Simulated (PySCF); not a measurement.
Species: C5H9NO2 (charge +1 and doublet state).
Cartesian coordinates in Å at the GFN2-xTB level; atoms count from 1:
```xyz
17
C5H9NO2 angstrom
N      2.2856    0.1858   -1.0807
C      1.2315   -0.5377   -0.7249
O      0.8580   -1.5544   -1.2598
C      0.4176   -0.0011    0.4898
C     -0.7583   -0.9629    0.7779
C     -1.9692   -0.2489    0.1846
O     -1.5885    1.0291   -0.2042
C     -0.2846    1.3111    0.1590
H      2.6172    0.9750   -0.5507
H      2.8704   -0.1512   -1.8346
H      1.1094    0.0910    1.3277
H     -0.8813   -1.1553    1.8421
H     -0.5784   -1.9166    0.2716
H     -2.3849   -0.7574   -0.7018
H     -2.8197   -0.1677    0.8822
H     -0.3038    1.9640    1.0528
H      0.1719    1.9092   -0.6410
```

The hyperfine couplings belong to this conformer and change with its torsions.

As a line formula: `C1OCC[C@H]1C(=[O+])N` [radical] (charge +1).

Computed with UKS B3LYP, pcH-1 on C H N O, non-relativistic, mean-field spin-orbit, GIAO in PySCF. The structure is a single GFN2-xTB conformer in the gas phase; no vibrational or solvent corrections. The geometry wasn't refined by DFT: couplings that depend on bond lengths, twists or pyramidal angles can differ widely from those at the functional's own minimum, by a factor of two or more for some ions and for spin on atoms past the first row. No stability test was run, so a lower SCF solution isn't excluded.

Predict the first-order ENDOR lines of N1, H15, H14, H17, H13, H12, H11, H9 and H10 under fast tumbling at B = 332.6 mT (X band).

For S = 1/2 in fast tumbling each set of equivalent nuclei gives two lines, ν± = |νn ± a/2| to first order, with νn = g_N μN B/h and μN/h = 7.62259 MHz/T.

```json
{"nuclei": "N1", "isotope": "14N", "g_N": "0.4038", "νn (MHz)": "1.02", "a_iso (MHz)": "6.28", "lower line (MHz)": "2.12", "upper line (MHz)": "4.17"}
{"nuclei": "H15", "isotope": "1H", "g_N": "5.5857", "νn (MHz)": "14.16", "a_iso (MHz)": "146.33", "lower line (MHz)": "59.00", "upper line (MHz)": "87.33"}
{"nuclei": "H14", "isotope": "1H", "g_N": "5.5857", "νn (MHz)": "14.16", "a_iso (MHz)": "144.03", "lower line (MHz)": "57.85", "upper line (MHz)": "86.18"}
{"nuclei": "H17", "isotope": "1H", "g_N": "5.5857", "νn (MHz)": "14.16", "a_iso (MHz)": "96.48", "lower line (MHz)": "34.08", "upper line (MHz)": "62.40"}
{"nuclei": "H13", "isotope": "1H", "g_N": "5.5857", "νn (MHz)": "14.16", "a_iso (MHz)": "11.29", "lower line (MHz)": "8.52", "upper line (MHz)": "19.81"}
{"nuclei": "H12", "isotope": "1H", "g_N": "5.5857", "νn (MHz)": "14.16", "a_iso (MHz)": "7.49", "lower line (MHz)": "10.42", "upper line (MHz)": "17.91"}
{"nuclei": "H11", "isotope": "1H", "g_N": "5.5857", "νn (MHz)": "14.16", "a_iso (MHz)": "4.48", "lower line (MHz)": "11.92", "upper line (MHz)": "16.40"}
{"nuclei": "H9", "isotope": "1H", "g_N": "5.5857", "νn (MHz)": "14.16", "a_iso (MHz)": "2.03", "lower line (MHz)": "13.15", "upper line (MHz)": "15.18"}
{"nuclei": "H10", "isotope": "1H", "g_N": "5.5857", "νn (MHz)": "14.16", "a_iso (MHz)": "-1.30", "lower line (MHz)": "13.51", "upper line (MHz)": "14.81"}
```

Which pairs are centred on the nuclear Larmor frequency, and which on half the coupling?

Centred on νn, since |a| < 2νn: H13, H12, H11, H9 and H10. Centred on |a|/2 and split by 2νn: N1, H15, H14 and H17.

Couplings of abundant isotopes left out: H16 (235.1 MHz).

H9 and H10 aren't averaged: N1 is flat or nearly so (angle sum 359°), and its turn about the short N1–C2 bond (1.33 Å) is taken as slow.

On an Arm Neoverse V2 with one thread (shared host), this took 84 s (with the writing of density and orbital grids) and 0.96 GiB of memory at its peak.
